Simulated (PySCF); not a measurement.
Se(I)(SMe) (CH3ISSe), SMILES [Se](SC)I.

The structure is a stationary point at PBE0-D3(BJ)/def2-SVP. The structure was generated by enumeration, and PubChem lists no compound with its InChIKey, so it may never have been made. The def2 effective core potentials stand for the cores of I; spin–orbit coupling is left out. Other conformers were not sampled.

Two levels are set side by side: PBE/def2-TZVP (PySCF) and B3LYP/def2-TZVP (PySCF). Same geometry, gas phase. Differences are taken from unrounded values.

| quantity | B3LYP | PBE | PBE minus B3LYP |
|---|---|---|---|
| orbital gap (eV) | 3.47 | 2.06 | -1.41 |
| highest occupied level (eV) | -6.45 | -5.56 | 0.89 |
| lowest empty level (eV) | -2.98 | -3.50 | -0.52 |
| dipole moment (D) | 2.16 | 2.25 | 0.08 |
| mean polarisability (bohr³) | 94.8 | 96.9 | 2.1 |

Without exact exchange PBE keeps part of each electron's self-repulsion, which lifts occupied levels and narrows the gap. Differences between two approximate levels are no errors against the true value.

Rough cost on one machine, each run with all the roots and properties that it gave: B3LYP against PBE within a factor of 2.
